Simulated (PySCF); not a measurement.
Numbering as in the mapped SMILES `[CH3:1][O:2][CH2:3][CH:4]([SiH3:5])[SiH3:6]`. Hydrogens are named by the atom that carries them.

No solvent, equivalent nuclei averaged, single conformer, relativity neglected. Geometry from GFN2-xTB; PBE0/pcSseg-1 with gauge-including orbitals; PySCF 2.14.

δ = σ(ref) − σ, references computed at the same level: TMS for ¹³C (186.93 ppm) and ¹H (31.72 ppm) and ²⁹Si (349.16 ppm); ¹⁷O (336.08 ppm) vs H2O.

```tsv
atoms	nucleus	count	δ (ppm)
O2	¹⁷O	1	43.7
C1	¹³C	1	?
C3	¹³C	1	75.5
H(Si5)/H(Si6)	¹H	6	?
H(C1)	¹H	3	3.52
C4	¹³C	1	5.8
Si5/Si6	²⁹Si	2	-73.7
H(C3)	¹H	2	3.42
H(C4)	¹H	1	?
```

Estimate the values marked ?.

Results:


- C1: 60.3 ppm, methyl carbon bonded to O; deshielded by the electronegative neighbour
- H(Si5)/H(Si6): 3.81 ppm, hydrogen on a silicon bonded to C
- H(C4): 1.04 ppm, hydrogen on an sp3 CH bonded to 2 Si

Shifts are as computed. Against solution values, carbons near 30 ppm lie about +3 ppm off and those near 130 ppm about +5 ppm. Of 1211 compounds with measured shifts, 218 miss one by over three times the rms of a fit or turn the order of signals round; such compounds aren't used in these exercises. Experimental scales use liquid or dissolved standards, which lie at an offset from isolated H2O (liquid H2O: subtract about 36 ppm).

Timing: the PBE0/pcSseg-1 NMR shielding run behind this (18 atoms in its input) needed 21 s of wall time on one thread of Arm Neoverse V2, with a peak memory of 0.85 GiB. The host was shared, so the time is rough.
